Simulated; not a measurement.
```yaml
crystal:
  periodic: [false, false, false]
  atoms:
    - {symbol: Li, position_ang: [2.620499, 1.035072, -0.063388]}
    - {symbol: Li, position_ang: [0.052964, -1.384476, -0.059613]}
    - {symbol: Li, position_ang: [0.559663, 3.936563, 0.130969]}
    - {symbol: Li, position_ang: [-0.057565, 1.386591, 0.047040]}
    - {symbol: Li, position_ang: [-2.571630, -0.739895, 0.367269]}
    - {symbol: Li, position_ang: [-2.621630, -1.039895, 0.067269]}
    - {symbol: H, position_ang: [1.588914, 2.479094, 0.032605]}
    - {symbol: H, position_ang: [-1.588104, -2.482723, -0.025093]}
    - {symbol: H, position_ang: [-1.210599, -0.005060, 0.041612]}
    - {symbol: H, position_ang: [-0.880209, 2.968752, 0.144124]}
    - {symbol: H, position_ang: [0.883536, -2.963278, -0.145217]}
    - {symbol: H, position_ang: [1.205804, 0.005700, -0.053792]}
basis:
  gaussian: {orbitals: STO-3G, fitting: {mean_field: def2-universal-jkfit}}
total_charge: 1
magnetization: {spin_polarized: true, initial_magnetization: 1}
hamiltonian: {xc: {name: r2SCAN0}, dispersion: d3bjatm}
scf: {omitted_lower_state_checks: [starts]}
output: {forces: true}
```

```sh
$ dft run in.yaml --threads 4 --pin off --events-out ev --progress --plain --max-ram 3916MiB
```

Output, abridged:

```
Functional definition: r2SCAN0
414 factors; integrals over basis functions are off by at most 1.1e-2 eV
mean field evaluation 1: about -1214.7695 eV, gradient 1.3e1 eV
mean field evaluation 2: about -1196.9652 eV, gradient 2.1e1 eV
mean field evaluation 4: about -1216.3914 eV, gradient 3.8e0 eV
mean field evaluation 8: about -1216.6821 eV, gradient 1.7e-1 eV
mean field evaluation 16: about -1216.7033 eV, gradient 1.3e-4 eV
mean field -1216.70327377 eV, -44.7130206001 hartree, gradient 2.7e-5 eV, S^2 0.927077; 0 other end points of the search recorded, 0 dependent functions left out
reference -1216.70330074 eV, -44.7130215912 hartree; 12, 11 occupied and 24, 25 virtual orbitals, 414 factors
Total energy: -1216.80933208 eV, -44.7169181710 hartree
Atom 0 at     2.620499     1.035072    -0.063388 Å, force    -0.414302     0.307577     0.028071 eV/Å
Atom 1 at     0.052964    -1.384476    -0.059613 Å, force     0.024621     0.231633     0.030600 eV/Å
Atom 2 at     0.559663     3.936563     0.130969 Å, force    -0.111176    -0.461837    -0.015901 eV/Å
Atom 3 at    -0.057565     1.386591     0.047040 Å, force     0.141253     0.815676    -0.018724 eV/Å
Atom 4 at    -2.571630    -0.739895     0.367269 Å, force    54.687225   320.560930   327.256230 eV/Å
Atom 5 at    -2.621630    -1.039895     0.067269 Å, force   -51.834004  -321.152929  -327.646269 eV/Å
Atom 6 at     1.588914     2.479094     0.032605 Å, force     0.343376     0.002717    -0.016200 eV/Å
Atom 7 at    -1.588104    -2.482723    -0.025093 Å, force    -1.061285     0.953457     0.993577 eV/Å
Atom 8 at    -1.210599    -0.005060     0.041612 Å, force    -1.741185    -0.404880    -0.627432 eV/Å
Atom 9 at    -0.880209     2.968752     0.144124 Å, force     0.092503    -0.162751     0.016036 eV/Å
Atom 10 at     0.883536    -2.963278    -0.145217 Å, force     0.027191    -0.116723    -0.010849 eV/Å
Atom 11 at     1.205804     0.005700    -0.053792 Å, force    -0.154216    -0.572871     0.010862 eV/Å
Dipole moment:     0.318080     0.193119    -0.051942 e Å
Checks for a lower state left out: starts
```

In this input one atom was put on top of another. The run converged. The result belongs to that input, not to the species as meant.

The charge 1 doublet is spin-contaminated (final ⟨S²⟩ up to 0.93, 0.75 for a pure state).

Time and hardware: the run behind this (12 atoms in its input) took 2.4 s of wall time on 4 threads of Arm Neoverse V2. The host was shared with other jobs. The program was a development build.
